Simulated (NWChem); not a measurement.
System: CH7BO; SMILES of its parts CB.O

Input file for NWChem:

```
start job
memory heap 200 mb stack 900 mb global 1100 mb
geometry units angstroms noautosym nocenter noautoz
  B      0.717618     0.156784     0.025070
  H      1.398260    -0.062083    -0.946771
  H      1.276526    -0.022123     1.086157
  C     -0.309342     1.373997    -0.052296
  H     -1.016617     1.423272     0.790298
  H     -0.893487     1.396503    -0.981695
  H      0.262350     2.312771    -0.017281
  O     -0.324719    -1.287227    -0.036937
  H     -0.876961    -1.263568     0.764194
  H      0.274276    -2.046230     0.070333
end
basis spherical
  * library def2-tzvp
end
dft
  xc xpbe96 cpbe96
  iterations 150
end
property
  efieldgrad
end
task dft property
```

All runs use the structure optimised with B3LYP/6-31G* (spherical d).

Vzz is the largest principal value of the second derivative of the potential at the nucleus (NWChem prints the opposite sign); η is the asymmetry. Non-relativistic.

Atoms are numbered as in the input.

Problem. Give the results of this calculation. (PBE/def2-TZVP.) Quantities: Vzz B1 (a.u.); η B1; Vzz O8 (a.u.); η O8.

Solution. 
```yaml
Vzz B1 (a.u.): 0.438
"η B1": 0.05
Vzz O8 (a.u.): -1.467
"η O8": 0.71
```
